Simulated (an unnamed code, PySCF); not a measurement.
CaF (SMILES [F][Ca+]), charge +1, singlet, geometry from GFN2-xTB (such geometries of metal compounds can be far from the true shape), with bond 2-1 at 1.8 times its length. Base run: CASSCF(6,5)/6-31G (PySCF).

PySCF was given this input:
```python
from pyscf import gto, scf, mcscf
import numpy

mol = gto.M(
    atom='''
Ca   -0.00000000   -0.00000000   -0.61305225
F     0.00000000    0.00000000    2.94265079
''',
    basis='6-31g',
    charge=1,
    verbose=4,
)

mf = scf.RHF(mol)
mf.kernel()
mc = mcscf.CASSCF(mf, 5, 6)
mc.fix_spin_(ss=0.0)
mc.kernel()
occ = numpy.linalg.eigvalsh(mc.fcisolver.make_rdm1(mc.ci, mc.ncas, mc.nelecas))[::-1]
ss = mc.fcisolver.spin_square(mc.ci, mc.ncas, mc.nelecas)[0]
print('natural occupations', occ.round(4), ' <S^2>', round(ss, 4))
```

Programs used: unnamed code, PySCF; a row that names a program was run with it. The two programs' 6-31G sets differ for Ca: PySCF's gives 26 basis functions here, while that of the unnamed-code rows has d functions on Ca and gives 36, so ΔE in those rows includes a change of basis.

Each row names what was changed in the base input (with any setting that the change needs).

```csv
change,ΔE vs base (kcal/mol),natural occupations,<S^2> of the state
base,0.000,2.00 1.99 1.37 0.63 0.01,0.00
orbitals = fixed (CASCI); correction = SC-NEVPT2,[?],2.00 2.00 1.90 0.10 0.00,0.00
orbitals = fixed (CASCI),[?],2.00 2.00 1.90 0.10 0.00,0.00
code = unnamed,[?],-,-
conv_tol = 1e-5,0.000,2.00 1.99 1.37 0.63 0.01,0.00
start = MP2 natural orbitals,0.000,2.00 1.99 1.37 0.63 0.01,0.00
"code = unnamed; correction = SC-NEVPT2, all electrons",-143.3,-,-
solver = newton,0.000,2.00 1.99 1.37 0.63 0.01,0.00
"active space = 6 electrons, 4 orbitals",7.42,2.00 2.00 1.30 0.70,0.00
"active space = 2 electrons, 2 orbitals",7.44,1.30 0.70,0.00
fix_spin_ = off,0.000,2.00 1.99 1.37 0.63 0.01,0.00
```

Q: Complete the blanks.

A: 
- orbitals = fixed (CASCI); correction = SC-NEVPT2, ΔE vs base (kcal/mol): -39.22
- orbitals = fixed (CASCI), ΔE vs base (kcal/mol): 59.17
- code = unnamed, ΔE vs base (kcal/mol): -1.53

Active orbitals are taken around the Fermi level unless the row says otherwise; CASSCF can end in different local minima, and two programs can end on different orbitals. State-averaged rows give the lowest state.
